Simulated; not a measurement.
Values are calculated unless marked as measured or tabulated.
Zr26+, 14 electrons, occupied as [He] 2s2 2p5.75 3s2 3p2 4f0.25 (fractional occupations, a model configuration).

Level of theory: scalar-relativistic Kohn-Sham, XLYP, spin-unpolarised, spherical densities, finite nucleus; Fermi nuclear charge, rms radius 4.2694 fm (a radial shooting solver on a logarithmic mesh with Libxc functionals).

Energy parts (eV):
part                       energy
total                  -84568.301
kinetic                 87305.960
electron-nucleus      -183980.181
Hartree                 14126.222
exchange-correlation    -2020.302

Orbitals (lengths in bohr, moments of r in powers of bohr; r(max) is where P^2 peaks; r(90%) holds 90 % of the orbital's charge):
orbital  occ.  eigenvalue (eV)  <1/r>  r(90%)   r(max)      <r>
1s          2        -19126.09  41.27  0.0663  0.02414  0.03705
2s          2        -3698.501  9.400   0.246   0.1359   0.1600
2p       5.75        -3445.848  9.143   0.226   0.1084   0.1391
3s          2        -1392.670  3.724   0.575   0.3730   0.3961
3p          2        -1311.673  3.614   0.569   0.3592   0.3847
4f       0.25        -616.1557  1.760   0.939   0.5669   0.6440

The highest occupied level is 4f at -616.16 eV. The density falls to 0.001 e/bohr^3 at r = 1.26 bohr. Summed over all electrons, <r^2> = 1.013 bohr^2, which gives a Langevin (diamagnetic) susceptibility term of -0.802 x 10^-6 cm^3/mol.

Run on one thread of a shared host, so times are rough (Intel(R) Xeon(R) Platinum 8375C CPU @ 2.90GHz): 0.08 s of CPU time, 0.08 s wall, 15 iterations on 2189 mesh points.
